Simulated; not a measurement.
Ideal-gas functions of CH$_{2}$ClNSi (`ClC1=N[SiH2]1`) at 800 K and 1 bar, from a frequency run at PBE0-D4/def2-TZVP.

Molar mass 91.57 g/mol, point group Cs (symmetry number 1), electronic degeneracy 1, moments of inertia 25.973, 207.289, 227.043 u Å². Harmonic wavenumbers (cm⁻¹, unscaled): 290, 316, 489, 552, 629, 661, 725, 964, 1087, 1628, 2269, 2290.

Use S(trans) = R[1.5 ln M + 2.5 ln T − 1.1517]; rotational temperatures θ = 24.2544 K / I; S(rot) = R[ln(√π/σ · √(T³/θAθBθC)) + 1.5]; for each mode x = 1.438777 ν̃/T, S = R[x/(eˣ − 1) − ln(1 − e⁻ˣ)] and H = RT x/(eˣ − 1); 1 cm⁻¹ = 0.0119627 kJ/mol; R = 8.31446 J/(mol·K).

By hand: the entropy, in J/(mol·K).

Translation 185.7. Rotation: θ = 0.9338, 0.117, 0.1068 K, giving 119.1. Vibration, mode by mode: 13.82, 13.12, 9.65, 8.71, 7.72, 7.35, 6.67, 4.71, 3.95, 1.83, 0.72, 0.70, in all 79.0. Electronic 0.0. Sum 383.8 J/(mol·K).

By hand: H − E and G − E in kJ/mol, counted from the electronic energy.

Zero-point energy ½ × 11900 × 0.0119627 = 71.2; thermal vibration 35.0; translation, rotation and pV give 4 RT = 26.6. H − E = 132.8 kJ/mol, and G − E = 132.8 − 800 × 383.8/1000 = -174.2 kJ/mol.

Vibration gives 21 % of the entropy.

Wall-clock times of runs on this molecule (6 atoms): PBE0-D4/def2-TZVP relaxation, 17 s; PBE0-D4/def2-TZVP vibrational analysis, 61 s. They ran on 2 threads of Arm Neoverse V2. The hosts were shared, and the program was a development build.
